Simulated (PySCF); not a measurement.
## Broadened absorption spectrum of C4H8AsF

C₄H₈AsF.
Numbering: `[F:1][C@@H:2]1[CH2:3][CH2:4][AsH:5][CH2:6]1` (hydrogens: H7 on C2; H8, H9 on C3; H10, H11 on C4; H12 on As5; H13, H14 on C6)

Method used: TDDFT CAM-B3LYP/def2-SVPD, vertical, gas phase, core orbitals frozen in the response (PySCF 2.14.0, density-fitted response routines). One conformer (not necessarily the lowest) at the PBE0-D3(BJ)/def2-SVP geometry, without solvent, vibrations or thermal averaging. The CAM-B3LYP/def2-SVPD calculation is non-relativistic and has no spin–orbit coupling, an omission that weighs most on arsenic.

Each state is given a Gaussian of 0.25 eV full width at half maximum, with ε(max) = 2.175×10⁸ f / Δν̃ (Δν̃ the width in cm⁻¹). The width is an assumption, not a result. The curve ends short of the highest state used, and states not computed would add to its high-energy end.

```csv
E (eV),ε (L mol⁻¹ cm⁻¹)
5.84,13
5.91,111
5.98,640
6.05,2459
6.12,6321
6.19,10966
6.26,12906
6.33,10317
6.40,5585
6.48,1704
6.55,391
6.62,59
6.69,8
6.76,31
6.83,253
6.90,1374
6.97,4827
7.04,10979
7.11,16183
7.18,15533
7.25,9999
7.32,5046
7.39,3039
7.46,2366
```

**Question.** Locate the maxima and give the states behind the curve.

**Answer.** 198 nm (6.25 eV), ε about 13000, made up of S1 (49%) and S2 (51%); 174 nm (7.14 eV), ε about 17000, made up of S3 (100%) (ε in L mol⁻¹ cm⁻¹; maxima over ε = 5, shares over 10%). The states used: S1 6.22 eV (f 0.062); S2 6.29 eV (f 0.065); S3 7.14 eV (f 0.155); S4 7.44 eV (f 0.021); S5 7.79 eV (f 0.0097); S6 8.06 eV (f 0.019).

**Question.** On this curve, what absorbance would a 10⁻³ mol/L sample give at 193 nm over a 1 cm path?

**Answer.** 193 nm is 6.424 eV, where ε is about 4100 L mol⁻¹ cm⁻¹, so A = ε c l ≈ 4.1 (Beer–Lambert, with the gas-phase spectrum and the assumed width).

**Question.** Coming from long wavelengths, where does ε first pass 100 L mol⁻¹ cm⁻¹?

**Answer.** At about 210 nm (5.91 eV), 0.31 eV below S1.

**Question.** What would ε be at 7.14 eV, the highest of these maxima, with half the width (0.125 eV)?

**Answer.** About 33400 L mol⁻¹ cm⁻¹ against 16800, a factor of about 1.99; a lone state at its own centre would give exactly 2.

The run took about 40 s of CPU time (one thread, shared machine).

Without π bonds the low states may be Rydberg-like; a valence basis with one diffuse set may place them up to an eV too high.
